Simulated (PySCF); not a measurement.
H$_{3}$NSi, singlet, geometry from GFN2-xTB.

PySCF was given this input:
```python
from pyscf import gto, scf, dft, tdscf

mol = gto.Mole()
mol.atom = '''
    Si   -0.255455    0.388379    0.504108
    H    -0.602094    1.471446   -0.464436
    N     0.414163   -0.686043   -0.649758
    H     0.491473   -0.520457   -1.643751
    H     0.787852   -1.585999   -0.401019
'''
mol.basis = 'cc-pvdz'
mol.charge = 0
mol.spin = 0
mol.verbose = 4
mol.build()

mf = dft.RKS(mol)
mf.xc = 'wb97x'
mf.kernel()
td = mf.TDA()
td.nstates = 5
td.kernel(x0=td.get_init_guess(mf, 13), nstates=5)
td.analyze()
```

Problem. Give the HOMO energy at the level PySCF with WB97X/cc-pVDZ, TDA.

Solution. -8.46 eV

Problem. Give the total energy at the level WB97X/cc-pVDZ, TDA.

Solution. -345.999542 Ha

Problem. Roughly what does it cost on one core?

Solution. roughly 20 core-seconds.
